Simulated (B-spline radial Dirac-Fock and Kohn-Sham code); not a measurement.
# The N6-O45O45 Auger spectrum of Rn⁵⁺

System: radon as Rn⁵⁺ in the configuration [Xe] 4f14 5d10 6s2 6p1.

These are calculated numbers from a radial B-spline solver; the model is Dirac-Fock ΔSCF + Breit + QED. The two-hole levels come from diagonalising the Coulomb interaction among the jj configurations; intensities are independent-particle Coulomb rates. Kinetic energies are from the vacuum level. The model has no electron correlation. Open outer shells are spectators and are not coupled to the holes.

| kinetic energy (eV) | J | leading jj holes (weight) | leading LS term (weight) | intensity (%) |
| --- | --- | --- | --- | --- |
| 45.47 | 0 | O4O4 (0.91) | ¹S0 (0.70) | 19.8 |
| 50.32 | 2 | O4O4 (0.94) | ³F2 (0.44) | 24.9 |
| 53.04 | 4 | O4O5 (0.96) | ¹G4 (0.93) | 23.9 |
| 53.52 | 1 | O4O5 (1.00) | ³P1 (1.00) | 9.9 |
| 54.38 | 2 | O4O5 (0.93) | ³P2 (0.51) | 11.3 |
| 55.59 | 0 | O5O5 (0.91) | ³P0 (0.70) | 0.0 |
| 55.96 | 3 | O4O5 (1.00) | ³F3 (1.00) | 7.7 |
| 58.57 | 2 | O5O5 (0.98) | ¹D2 (0.50) | 1.3 |
| 60.21 | 4 | O5O5 (0.96) | ³F4 (0.93) | 1.1 |

The strongest line, by its leading LS label ³F2, lies at 50.32 eV. The mean weight of the leading component is 0.96 in jj and 0.75 in LS coupling, so jj labels describe these levels better.

Run: 88 s of CPU time on 1 thread of Neoverse-N1 (shared host), peak memory 0.62 GiB.
